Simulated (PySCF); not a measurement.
What does the PBE0-D3(BJ)/def2-SVP structure of `C1[O][GeH2][SiH2]1` look like in three dimensions?

Z-matrix in Å and degrees, rows numbered from 1:
```
C 
O   1  1.4251
Ge  2  1.8234  1  106.30
Si  1  1.9314  2  103.06  3    -0.02
H   1  1.1061  2  110.82  3  -120.82
H   1  1.1061  2  110.84  3   120.74
H   3  1.5429  2  110.36  1  -119.21
H   3  1.5426  2  110.48  1   119.89
H   4  1.4951  1  116.45  2  -115.06
H   4  1.4952  1  116.29  2   114.37
```

Si4 (SiH2 silicon) has angles from 73.8° to 119.3°. Ge3 (germanium bonded to O, Si and 2 H) has angles from 76.9° to 122.3°. The 4 heavy atoms lie in one plane (0.000 Å rms). The 4-membered ring C1–O2–Ge3–Si4 has internal angles of 73.8° to 106.3°; it is planar, 0.00 Å rms from its mean plane, widest ring torsion 0°.

Computed with PBE0-D3(BJ)/def2-SVP geometry optimisation, gas phase in PySCF 2.14.0.

Point group: Cs (tolerance 0.08 Å). No frequency check.

Time: 29 s of wall time; peak memory 0.44 GiB. Hardware: one thread of an Arm Neoverse V1, no GPU, shared host with 32 logical CPUs at a one-minute load of 29. These figures are those of the optimisation.
